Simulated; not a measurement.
C₇H₈CuN, triplet (typed; the unrestricted solution is spin-contaminated), at the geometry of the source list (the multiplicity is a formal guess); B3LYP/STO-3G.

This input is right and runs as meant.

Input for the program:
Input:
```yaml
crystal:
  periodic: [false, false, false]
  atoms:
    - {symbol: Cu, position_ang: [-0.15700000, -0.05940000, -0.22970000]}
    - {symbol: C, position_ang: [-2.08770000, -0.64720000, -0.99490000]}
    - {symbol: C, position_ang: [-1.12710000, -1.60180000, -1.39060000]}
    - {symbol: C, position_ang: [-0.17370000, -0.95050000, -2.20060000]}
    - {symbol: C, position_ang: [-0.54490000, 0.40630000, -2.30600000]}
    - {symbol: C, position_ang: [-1.72780000, 0.59380000, -1.56120000]}
    - {symbol: H, position_ang: [-2.98270000, -0.84810000, -0.42900000]}
    - {symbol: H, position_ang: [-1.16110000, -2.65790000, -1.17820000]}
    - {symbol: H, position_ang: [0.64870000, -1.42200000, -2.71350000]}
    - {symbol: H, position_ang: [-0.05480000, 1.14980000, -2.91310000]}
    - {symbol: H, position_ang: [-2.29980000, 1.50530000, -1.50130000]}
    - {symbol: C, position_ang: [2.20380000, 0.85620000, 3.28850000]}
    - {symbol: N, position_ang: [1.44550000, 0.56290000, 2.16050000]}
    - {symbol: C, position_ang: [0.81160000, 0.31330000, 1.21620000]}
    - {symbol: H, position_ang: [2.13080000, 1.92260000, 3.50960000]}
    - {symbol: H, position_ang: [3.24720000, 0.59390000, 3.10520000]}
    - {symbol: H, position_ang: [1.82920000, 0.28290000, 4.13840000]}
basis:
  gaussian:
    orbitals: STO-3G
hamiltonian:
  xc: b3lyp
magnetization: {spin_polarized: true, initial_magnetization: 2}
```

It converges to -1943.82953 Eh.

Edit:
```diff
 magnetization: {spin_polarized: true, initial_magnetization: 2}
+total_charge: 0.5
```

Q: What happens when this is run?

A: The charge isn't a whole number. The program stops before any SCF cycle: `Error: invalid value for 'total_charge': a molecule in open space takes a whole number`.

Edit:
Input:
```diff
   gaussian:
-    orbitals: STO-3G
+    orbital: STO-3G
 hamiltonian:
```

Q: What happens when this is run?

A: A key is misspelt. The program stops before any SCF cycle: `Error: YAML parse error: error: line 23 column 5: unknown field 'orbital', expected one of orbitals, fitting, final_grid, nuclear_model, ghost_atoms, point_charges, symmetry_tolerance_ang, pivot_positions_ang, initial_orbitals, maximum_overlap, occupation`.

Edit:
```diff
 magnetization: {spin_polarized: true, initial_magnetization: 2}
+accuracy: tight
```

Q: Predict the outcome of the edited job.

A: accuracy has a value that isn't offered. The program stops before any SCF cycle: `Error: YAML parse error: error: line 27 column 1: unknown variant 'tight', expected one of low, medium, high`.

Edit:
Input:
```diff
   gaussian:
-    orbitals: STO-3G
+  orbitals: STO-3G
 hamiltonian:
```

Q: What happens when this is run?

A: The block under gaussian lost its indent. The program stops before any SCF cycle: `Error: YAML parse error: error: line 22 column 11: 'gaussian:' is empty; name the basis at 'orbitals', or remove the key`.

Edit:
```diff
-    - {symbol: H, position_ang: [2.13080000, 1.92260000, 3.50960000]}
+    - {symbol: H, position_ang: [2.18190000, 1.17612000, 3.35483000]}
```

Q: What happens when this is run?

A: Two atoms were placed far too close. The run ends without an error, but with the wrong result: -1940.78758 Eh against -1943.82953 Eh for the correct input (3.04 Eh). The sign is the much higher energy; <S^2> barely moves (2.23 in place of 2.27) and gives no warning.
